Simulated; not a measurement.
The same substitution along the group F, Cl, Br.

Isolated molecules relaxed with PBE0-D4/def2-TZVP; ΔE leaves out vibrations. CBS: MP2 limit from def2 TZ/QZ plus the TZ coupled-cluster correction, frozen cores. This one scheme is used for every species. Functionals use def2-TZVPP. For Br, Ge outer-core shells are correlated without core-valence functions, which leaves a few kJ/mol of doubt a bond. Scalar relativity is left out up to krypton. One conformer a species, not always the lowest.

```csv
reaction,CCSD(T)/CBS(def2) (kJ/mol)
`F[CH2][GeH3]` + `N[SiH3]` → `[SiH3]N[CH2][GeH3]` + H–F,-27
`Cl[CH2][GeH3]` + `N[SiH3]` → `[SiH3]N[CH2][GeH3]` + HCl,?
`[GeH3][CH2]Br` + `N[SiH3]` → `[SiH3]N[CH2][GeH3]` + HBr,29
```

Fill in the missing values. (Estimate.)

Computed: `Cl[CH2][GeH3]` + `N[SiH3]` → `[SiH3]N[CH2][GeH3]` + HCl: +15.8 kJ/mol.

Largest T1 diagnostic: 0.011, for `F[CH2][GeH3]`.

Wall times of runs on species here: PBE0-D4/def2-TZVP vibrational analysis (8 runs), 1.2 s to 2.3 min each. They ran on 2 to 4 threads of various AMD EPYC and Arm Neoverse processors (where recorded). Some shared hosts; development build.
